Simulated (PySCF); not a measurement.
Geometry (Å), X unknown:
```json
{"atom": "X1", "x": "0.17", "y": "0.20", "z": "-0.06"}
{"atom": "C2", "x": "2.20", "y": "-0.13", "z": "0.63"}
{"atom": "C3", "x": "2.37", "y": "-1.41", "z": "1.44"}
{"atom": "H4", "x": "2.54", "y": "0.76", "z": "1.19"}
{"atom": "H5", "x": "2.82", "y": "-0.16", "z": "-0.28"}
{"atom": "H6", "x": "3.42", "y": "-1.59", "z": "1.70"}
{"atom": "H7", "x": "1.80", "y": "-1.38", "z": "2.38"}
{"atom": "H8", "x": "2.01", "y": "-2.29", "z": "0.88"}
{"atom": "C9", "x": "-0.98", "y": "1.99", "z": "-0.47"}
{"atom": "C10", "x": "-2.34", "y": "1.73", "z": "-1.10"}
{"atom": "H11", "x": "-0.36", "y": "2.65", "z": "-1.10"}
{"atom": "H12", "x": "-1.08", "y": "2.52", "z": "0.49"}
{"atom": "H13", "x": "-2.91", "y": "2.66", "z": "-1.27"}
{"atom": "H14", "x": "-2.25", "y": "1.23", "z": "-2.08"}
{"atom": "H15", "x": "-2.97", "y": "1.07", "z": "-0.47"}
{"atom": "C16", "x": "-0.90", "y": "-1.62", "z": "-0.41"}
{"atom": "C17", "x": "-1.52", "y": "-2.65", "z": "-0.61"}
{"atom": "H18", "x": "-2.07", "y": "-3.56", "z": "-0.79"}
```

Total charge 0, multiplicity 1, PBE0-D3(BJ)/def2-SVP geometry.

GIAO shieldings of the other atoms, PBE0, x2c-TZVPall-2c with free s on X and pcSseg-1 elsewhere, two-component X2C with screened spin–orbit coupling, gas phase (PySCF).

```csv
atoms,spin-free (ppm),with spin–orbit (ppm)
C2/C9,171.8,165.5
C3/C10,171.0,171.4
C16,84.6,71.0
C17,76.2,74.6
H4/H5/H11/H12,30.48,30.44
H6/H7/H8/H13/H14/H15,29.82,29.71
H18,28.90,28.91
```

The difference holds spin–orbit coupling.

**Question.** What is X, and roughly what is its own shielding with spin–orbit coupling?

**Answer.** X is indium (In); σ = 3237 ppm at X1. The compound is InEt2(CCH) (C#[C][In]([CH2]C)[CH2]C, C$_{6}$H$_{11}$In).

Timing: of two timed runs behind this (inputs of 18 atoms), the shorter took 92 s of wall time and the longer 4.8 min, on one thread of Arm Neoverse V1. The hosts were shared with other jobs.
